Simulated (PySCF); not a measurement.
## A survey of 17O NMR shifts

Averaged over atoms made equivalent by symmetry, fast rotation or ring inversion, a single conformation, non-relativistic, no solvent model. Geometry: GFN2-xTB; NMR shieldings at PBE0/pcSseg-1/GIAO; PySCF 2.14.0 with density-fitted response routines.

Shieldings were converted by a linear fit to measured shifts: 17O: δ = 266.70 − 0.911σ (rms 10.7 ppm, 155 shifts, 12.2 ppm with the 3 outliers that the fit left out vs liquid water, solution or neat liquid). A few per cent of atoms miss by over 2 rms, more outside the fitted compound classes.

(1) Give the 17O shifts of `C=C[SiH2]C1=CC(=O)[SiH2]C1`, `COC(=O)[SiH2]OC(C)=O`.

(2) Match the shifts 731.9, 590.2, 352.1, 256.8, 35.1, -28.6 ppm to `O=C1CC[PH](=S)CC1`, `C#C[C@@H]1C(=O)[SiH2][C@@H]1[SiH2]C`, `C=C[C@@H]1C[P@]1(=S)CO`, `CCO[Si@H](F)[SiH2]C`, `[SiH3]/C=C\[SiH2]c1ccco1`, `C=C[C@@]1(C(=O)F)C[C@H]1F`.

Answers

(1) 
```tsv
compound	environment	δ (ppm)
C=C[SiH2]C1=CC(=O)[SiH2]C1	carbonyl oxygen	729.3
[CH3:1][O:2][C:3](=[O:4])[SiH2:5][O:6][C:7]([CH3:8])=[O:9]	O4: ester carbonyl oxygen	432.5
[CH3:1][O:2][C:3](=[O:4])[SiH2:5][O:6][C:7]([CH3:8])=[O:9]	O9: carbonyl oxygen	389.9
[CH3:1][O:2][C:3](=[O:4])[SiH2:5][O:6][C:7]([CH3:8])=[O:9]	O2: ester alkoxy oxygen	164.8
[CH3:1][O:2][C:3](=[O:4])[SiH2:5][O:6][C:7]([CH3:8])=[O:9]	O6: oxygen bonded to C, Si	141.4
```

(2) 731.9: C#C[C@@H]1C(=O)[SiH2][C@@H]1[SiH2]C (carbonyl oxygen); 590.2: O=C1CC[PH](=S)CC1 (ketone oxygen); 352.1: C=C[C@@]1(C(=O)F)C[C@H]1F (carbonyl oxygen); 256.8: [SiH3]/C=C\[SiH2]c1ccco1 (aromatic ring oxygen); 35.1: CCO[Si@H](F)[SiH2]C (oxygen bonded to C, Si); -28.6: C=C[C@@H]1C[P@]1(=S)CO (alcohol oxygen).

Timing: 8 timed runs behind this (PBE0/pcSseg-1 NMR shielding; inputs of 15 to 19 atoms) needed 26 s to 2.2 min of wall time each (median 42 s), on one thread of various Arm Neoverse and Intel Xeon processors (where recorded). Some hosts were shared, so the times are rough.
